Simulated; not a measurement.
Reactions of `CBC[SiH2]C`.

Gas-phase electronic energies from the program, PBE0-D4/def2-TZVP geometries. CBS: MP2 limit from def2 TZ/QZ plus the TZ coupled-cluster correction, frozen cores. This one scheme is used for every species, atoms too. DFT in def2-TZVPP. Open shells (•) are unrestricted, without spin–orbit coupling. Spin–orbit coupling would lower the free atoms: a little for B, C, Si. Bonds to Se are less sure, by a few kJ/mol each and by 10 to 20 or more in all where they break to atoms, as the def2 sets lack core-valence functions. Scalar relativity is left out up to krypton. One conformer a species, not always the lowest. Close contacts that the SMILES don't draw, and that count in the energies: O···B 1.66 Å in `BC(O)O`.

| reaction | ωB97X-V (kJ/mol) |
| --- | --- |
| `CBC[SiH2]C` + H–F → `C[SiH2]CF` + `BC` | 126 |
| `CBC[SiH2]C` + `BC(O)O` → `BC(O)[SiH2]C` + `CBCO` | 60 |
| `CBC[SiH2]C` + `OC=[Se]` → `CBOC=[Se]` + `C[SiH2]C` | -103 |
| `CBC[SiH2]C` → `CBCC` + `[SiH2]` | 308 |
| `CBC[SiH2]C` + H₂O → `CBC[SiH2]O` + CH₄ | -98 |
| `CBC[SiH2]C` → `CB(C)C[SiH3]` | -6 |
| `CBC[SiH2]C` + NH₃ → `CBCN` + `C[SiH3]` | 97 |
| `CBC[SiH2]C` + H–F → `CBF` + `C[SiH2]C` | -135 |
| `CBC[SiH2]C` → B• + 3 C• + 11 H• + Si• | 5936 |
| `CBC[SiH2]C` → `CBC` + `C[SiH]` | 258 |

Problem. Give the CCSD(T)/CBS values in the same order. (Best estimate.)

Solution. Computed: 145, 61, -105, 302, -94, -6, 106, -125, 5911, 250 kJ/mol.

Largest T1 diagnostic: 0.017, for `CBOC=[Se]`.

Wall times of runs on species here (2 to 16 atoms): PBE0-D4/def2-TZVPP single point (22 runs), 0.15 to 4.8 s each; wB97X-V/def2-TZVPP single point (22 runs), 0.4 to 12 s each; CCSD(T)/def2-TZVPP single point (22 runs), 0.25 s to 19 min each; PBE0-D4/def2-TZVP vibrational analysis (19 runs), 0.8 s to 4.9 min each. They ran on 2 to 4 threads of various AMD EPYC, Arm Neoverse and Intel Xeon processors (where recorded). Some hosts were shared, and the program was a development build.
